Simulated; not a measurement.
An input meant for TaS(OiPr)3 (C₉H₂₁O₃STa) (charge 0, singlet).

```yaml
crystal:
  periodic: [false, false, false]
  atoms:
    - {symbol: Ta, position_ang: [0.235779, 0.132007, 0.152461]}
    - {symbol: S, position_ang: [-0.648872, -1.336130, 1.536691]}
    - {symbol: O, position_ang: [2.134651, 0.022113, 0.225026]}
    - {symbol: C, position_ang: [3.240288, -0.801942, 0.611238]}
    - {symbol: C, position_ang: [3.122063, -2.170841, -0.058311]}
    - {symbol: C, position_ang: [3.315685, -0.886356, 2.133869]}
    - {symbol: H, position_ang: [4.148759, -0.283925, 0.226040]}
    - {symbol: H, position_ang: [2.211994, -2.694435, 0.303760]}
    - {symbol: H, position_ang: [4.003413, -2.801800, 0.174505]}
    - {symbol: H, position_ang: [3.052925, -2.063886, -1.159981]}
    - {symbol: H, position_ang: [3.398880, 0.126174, 2.577426]}
    - {symbol: H, position_ang: [2.402013, -1.371947, 2.535551]}
    - {symbol: H, position_ang: [4.197848, -1.478838, 2.450007]}
    - {symbol: O, position_ang: [-0.331692, 1.875474, 0.660362]}
    - {symbol: C, position_ang: [-1.311913, 2.622780, 1.385657]}
    - {symbol: C, position_ang: [-2.709410, 2.268742, 0.881473]}
    - {symbol: C, position_ang: [-0.981122, 4.106150, 1.253885]}
    - {symbol: H, position_ang: [-1.228924, 2.320872, 2.455891]}
    - {symbol: H, position_ang: [-2.815045, 2.539335, -0.189880]}
    - {symbol: H, position_ang: [-3.485373, 2.813230, 1.456507]}
    - {symbol: H, position_ang: [-2.895612, 1.181196, 0.992647]}
    - {symbol: H, position_ang: [0.047330, 4.309899, 1.610936]}
    - {symbol: H, position_ang: [-1.050969, 4.425043, 0.193715]}
    - {symbol: H, position_ang: [-1.686575, 4.718229, 1.851117]}
    - {symbol: O, position_ang: [-0.367662, -0.270068, -1.604832]}
    - {symbol: C, position_ang: [-1.174436, -1.139665, -2.406484]}
    - {symbol: C, position_ang: [-2.634484, -1.033630, -1.972509]}
    - {symbol: C, position_ang: [-0.629056, -2.563724, -2.328231]}
    - {symbol: H, position_ang: [-1.073858, -0.765091, -3.450917]}
    - {symbol: H, position_ang: [-2.747434, -1.385496, -0.926046]}
    - {symbol: H, position_ang: [-3.284271, -1.652332, -2.623652]}
    - {symbol: H, position_ang: [-2.984218, 0.016558, -2.029995]}
    - {symbol: H, position_ang: [0.434369, -2.592807, -2.639246]}
    - {symbol: H, position_ang: [-0.701696, -2.942934, -1.287787]}
    - {symbol: H, position_ang: [-1.203396, -3.241943, -2.990903]}
basis:
  gaussian: {orbitals: def2-SVPD, final_grid: {core_spheres: 1, valence_spheres: 1, degree: 5}}
magnetization: {spin_polarized: true, initial_magnetization: 0}
hamiltonian: {xc: {name: wB97M-V}}
scf: {lower_state_search: off}
output: {forces: true}
```

```sh
$ dft run in.yaml --threads 2 --pin off --events-out ev --progress --plain --max-ram 22528MiB --backend cuda --devices 0, --max-vram 18GiB
```

Shortened log:

```
Functional definition: wB97M-V
4006 factors; their error is unknown
1497 factors; integrals over basis functions are off by at most 3.4e-6 eV
mean field evaluation 1: about -28169.3475 eV, gradient 6.3e1 eV
mean field evaluation 2: about -28158.9213 eV, gradient 8.7e1 eV
mean field evaluation 4: about -28186.2814 eV, gradient 3.3e0 eV
mean field evaluation 8: about -28092.2790 eV, gradient 4.9e1 eV
mean field evaluation 16: about -28099.3872 eV, gradient 6.2e-3 eV
mean field -28099.38717767 eV, -1032.6334323305 hartree, gradient 9.9e-6 eV, S^2 0.000000; 0 other end points of the search recorded, 0 dependent functions left out
reference -28099.38757429 eV, -1032.6334469063 hartree; 64, 64 occupied and 415, 415 virtual orbitals, 4006 factors
Total energy: -28099.38757429 eV, -1032.6334469063 hartree
Atom 0 at     0.235779     0.132007     0.152461 Å, force    -0.805740     2.281656    -5.088883 eV/Å
Atom 1 at    -0.648872    -1.336130     1.536691 Å, force    -1.284177    -0.911324     2.558521 eV/Å
Atom 2 at     2.134651     0.022113     0.225026 Å, force     4.064340    -4.243413     2.685886 eV/Å
Atom 3 at     3.240288    -0.801942     0.611238 Å, force     0.480815    -3.244929     1.578614 eV/Å
Atom 4 at     3.122063    -2.170841    -0.058311 Å, force    -0.320664     4.493878     1.016175 eV/Å
Atom 5 at     3.315685    -0.886356     2.133869 Å, force    -0.458311     0.458557    -5.178282 eV/Å
Atom 6 at     4.148759    -0.283925     0.226040 Å, force    -3.380389    -1.442788     1.202695 eV/Å
Atom 7 at     2.211994    -2.694435     0.303760 Å, force     2.684087     2.011225    -0.975653 eV/Å
Atom 8 at     4.003413    -2.801800     0.174505 Å, force    -2.438324     1.669896    -0.299270 eV/Å
Atom 9 at     3.052925    -2.063886    -1.159981 Å, force     0.175507    -0.061604     4.140314 eV/Å
Atom 10 at     3.398880     0.126174     2.577426 Å, force     0.090585    -3.177992    -1.593705 eV/Å
Atom 11 at     2.402013    -1.371947     2.535551 Å, force     2.117966     1.707825    -1.085106 eV/Å
Atom 12 at     4.197848    -1.478838     2.450007 Å, force    -2.665980     1.637994    -0.974213 eV/Å
Atom 13 at    -0.331692     1.875474     0.660362 Å, force    -2.271236     1.159932     1.863681 eV/Å
Atom 14 at    -1.311913     2.622780     1.385657 Å, force    -3.053123     2.505999    -0.994509 eV/Å
Atom 15 at    -2.709410     2.268742     0.881473 Å, force     4.119924     1.409778     0.877442 eV/Å
Atom 16 at    -0.981122     4.106150     1.253885 Å, force    -0.712879    -4.251335    -0.128419 eV/Å
Atom 17 at    -1.228924     2.320872     2.455891 Å, force    -0.214206     0.868074    -4.119532 eV/Å
Atom 18 at    -2.815045     2.539335    -0.189880 Å, force     0.456067    -0.679838     3.515412 eV/Å
Atom 19 at    -3.485373     2.813230     1.456507 Å, force     2.655527    -1.619583    -1.606169 eV/Å
Atom 20 at    -2.895612     1.181196     0.992647 Å, force     0.464117     1.760511    -0.185057 eV/Å
Atom 21 at     0.047330     4.309899     1.610936 Å, force    -2.898212    -0.534368    -1.053684 eV/Å
Atom 22 at    -1.050969     4.425043     0.193715 Å, force     0.135474    -0.952605     3.244349 eV/Å
Atom 23 at    -1.686575     4.718229     1.851117 Å, force     1.948380    -1.763494    -1.589895 eV/Å
Atom 24 at    -0.367662    -0.270068    -1.604832 Å, force    -3.058703    -4.090385    -1.412199 eV/Å
Atom 25 at    -1.174436    -1.139665    -2.406484 Å, force    -0.794381    -1.775596     1.827021 eV/Å
Atom 26 at    -2.634484    -1.033630    -1.972509 Å, force     4.877212     0.912858    -0.659619 eV/Å
Atom 27 at    -0.629056    -2.563724    -2.328231 Å, force    -1.420019     5.871611     0.774649 eV/Å
Atom 28 at    -1.073858    -0.765091    -3.450917 Å, force    -0.254555    -1.282081     3.897185 eV/Å
Atom 29 at    -2.747434    -1.385496    -0.926046 Å, force     0.747177     0.945715    -3.004035 eV/Å
Atom 30 at    -3.284271    -1.652332    -2.623652 Å, force     1.327274     0.915995     1.137260 eV/Å
Atom 31 at    -2.984218     0.016558    -2.029995 Å, force     1.239497    -3.016304     0.435067 eV/Å
Atom 32 at     0.434369    -2.592807    -2.639246 Å, force    -2.714386     0.146193     0.966443 eV/Å
Atom 33 at    -0.701696    -2.942934    -1.287787 Å, force     0.089806     1.146797    -2.889284 eV/Å
Atom 34 at    -1.203396    -3.241943    -2.990903 Å, force     1.071530     1.143145     1.116800 eV/Å
Dipole moment:     0.118597     0.257077    -0.325044 e Å
Checks for a lower state left out: stability, starts, cluster_reference, orbital_swaps, neighbouring_geometries, increment
```

Problem. What is wrong with this run?

Solution. The integration grid is far too coarse. The calculation finished and met its thresholds. The result belongs to that input, not to the species as meant.

Run time: the calculation behind this (35 atoms in its input) needed 12 s (wall time) on one NVIDIA H100 GPU, with 2 threads of AMD EPYC 7R13. The host and GPU were shared, so the time is rough. The program was a development build.
